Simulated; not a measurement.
Reaction (formal exchange of groups at the Sn–C bond): `C[C](=O)[SnH3]` + `BC` → `B[CH2][SnH3]` + `CC=O`

Isolated molecules relaxed with PBE0-D4/def2-TZVP; ΔE leaves out vibrations. CCSD(T)/CBS adds triple-zeta CCSD(T) − MP2 to the extrapolated MP2 energy (def2 sets, frozen cores). This one scheme is used for every species. Functionals use def2-TZVPP. B3LYP here is the variant with VWN-RPA as its local correlation; programs differ in this. Elements past krypton have def2 core potentials. For Sn outer-core shells are correlated without core-valence functions, which leaves a few kJ/mol of doubt a bond.

| species | B3LYP-D4 energy (Eh) |
| --- | --- |
| `C[C](=O)[SnH3]` | -369.45904 |
| `BC` | -65.97963 |
| `B[CH2][SnH3]` | -281.54605 |
| `CC=O` | -153.90444 |

Problem. Work out ΔE.

Solution. ΔE = (-281.54605) + (-153.90444) − (-369.45904) − (-65.97963) = -0.01182 Eh = -31.0 kJ/mol. CCSD(T)/CBS gives -42.7 kJ/mol.

Largest T1 diagnostic among the species: 0.015.

From PBE to PBE0 (25 % exact exchange), in def2-TZVPP and without D4, ΔE moves by −5.4 kJ/mol. In def2-TZVPP, CCSD(T) changes the Hartree–Fock value by −7.0 kJ/mol (the triples alone add −0.2 kJ/mol) and MP2 changes it by −11.9 kJ/mol.

Wall times of runs on species here (7 to 10 atoms): PBE0-D4/def2-TZVPP single point (4 runs), 0.75 to 3.3 s each; CCSD(T)/def2-TZVPP single point (4 runs), 7 s to 2.8 min each. They ran on 2 to 4 threads of Arm Neoverse V1 (where recorded). Some hosts were shared with other jobs. The program was a development build.
